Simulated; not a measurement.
Reactions of `[NH2][InH2]`.

Program: an electronic-structure code. Geometries: PBE0-D4/def2-TZVP. ΔE: electronic, gas phase. CCSD(T)/CBS is the MP2 limit (def2-TZVPP, def2-QZVPP) plus CCSD(T) − MP2 in def2-TZVPP, frozen cores. This one scheme is used for every species, atoms too. No spin–orbit coupling; open shells (•) take unrestricted orbitals. Spin–orbit coupling would lower the free atoms: a little for F; strongly for In. Elements past krypton have def2 core potentials. For Br, In outer-core shells are correlated without core-valence functions, so the limit isn't a true one: a few kJ/mol of doubt a bond, and 10 to 20 or more in all where bonds break to atoms. Scalar relativity is left out up to krypton. Each species was taken in one conformer, which may not be the lowest.

(1) Order these by ΔE at CCSD(T)/CBS, lowest first. (Estimate.)
A. `[NH2][InH2]` + F• → `[NH2][InH]`• + H–F
B. `[NH2][InH2]` + `OBF` → `FB[O][InH2]` + NH₃
C. `[NH2][InH2]` + CH₃NH₂ → `C[NH][InH2]` + NH₃
D. `[NH2][InH2]` + `F[Si]1(Br)CC1` → `[NH2][InH][Br]` + `F[SiH]1CC1`
E. `[NH2][InH2]` + propane → `C[CH](C)[InH2]` + NH₃
F. `[NH2][InH2]` + `[SiH3]`• → `[NH2][InH]`• + SiH₄
G. `[NH2][InH2]` → H• + `[NH2][InH]`•
H. `[NH2][InH2]` → 4 H• + In• + N•

Largest T1 diagnostic: 0.019, for `[NH2][InH]`•.

## Answers

(1) A (-271.5 kJ/mol), F (-82.5 kJ/mol), D (-54.2 kJ/mol), B (-45.0 kJ/mol), C (-2.4 kJ/mol), E (+59.4 kJ/mol), G (+324.4 kJ/mol), H (+1535.0 kJ/mol).

Wall times of runs on species here (2 to 13 atoms): PBE0-D4/def2-TZVPP single point (15 runs), 0.15 to 7 s each on 2 to 4 threads; PBE0-D4/def2-TZVP vibrational analysis (14 runs), 1.2 s to 10 min each on 2 threads. They ran on various AMD EPYC, Arm Neoverse and Intel Xeon processors (where recorded). Some hosts were shared, and the program was a development build.
